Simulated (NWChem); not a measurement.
|  | SMILES | formula | geometry optimised at |
|---|---|---|---|
| A | C[C@@H](S)C=O | C3H6OS | PBE0/def2-SVP |
| B | CCSC=O | C3H6OS | PBE0/def2-SVP |
| C | C[C@@H]1OCS1 | C3H6OS | PBE0/def2-SVP |
| D | O[SiH2]C(F)F | CH4F2OSi | B3LYP/6-31G* (spherical d) |

Rank by dipole moment, lowest first, as NWChem gives it at TPSSh/def2-TZVP. Flexible species stand in one conformer each, which need not be the lowest.

C (0.43 D), D (1.24 D), B (1.59 D), A (2.80 D)
